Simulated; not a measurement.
Q: Valence configurations of the bohrium ion Bh+ (all share [Rn]). Calculated with a radial shooting solver on a logarithmic mesh with Libxc functionals: scalar-relativistic Kohn-Sham, PBEsol, spin-polarised, spherical densities, finite nucleus; open shells are filled with parallel spins first (spin-orbit coupling, left out, can overturn this in heavy ions); Fermi nuclear charge, rms radius 5.97 fm (estimated from 0.836 A^(1/3) + 0.57 fm). Order these by energy: 5f14 6d4 7p2; 5f14 6d4 7s1.5 7p0.5; 5f14 6d3 7s2 7p1; 5f14 6d4 7s1 7p1; 5f14 6d2 7s2 7p2; 5f14 6d4 7s2; 5f14 6d5 7s1; 5f13.5 6d4.5 7s2; 5f14 6d4.5 7s1.5; 5f13 6d4 7s2 7p1.

A: From the lowest, in eV above it: 5f14 6d5 7s1 0.000; 5f14 6d4.5 7s1.5 0.464; 5f14 6d4 7s2 0.679; 5f14 6d4 7s1.5 7p0.5 3.739; 5f14 6d4 7s1 7p1 6.543; 5f14 6d3 7s2 7p1 7.883; 5f14 6d4 7p2 15.420; 5f14 6d2 7s2 7p2 16.345; 5f13.5 6d4.5 7s2 16.917; 5f13 6d4 7s2 7p1 42.634. NIST lists [Rn] 5f14 6d4 7s2 as the ground configuration; this level of theory puts 5f14 6d5 7s1 lower, by 0.679 eV. The energies are those of spherical high-spin densities, not of single terms.

Time and hardware: 10 timed runs behind this took 0.35 to 0.42 s of wall time each (median 0.38 s), on one thread (processor not recorded).
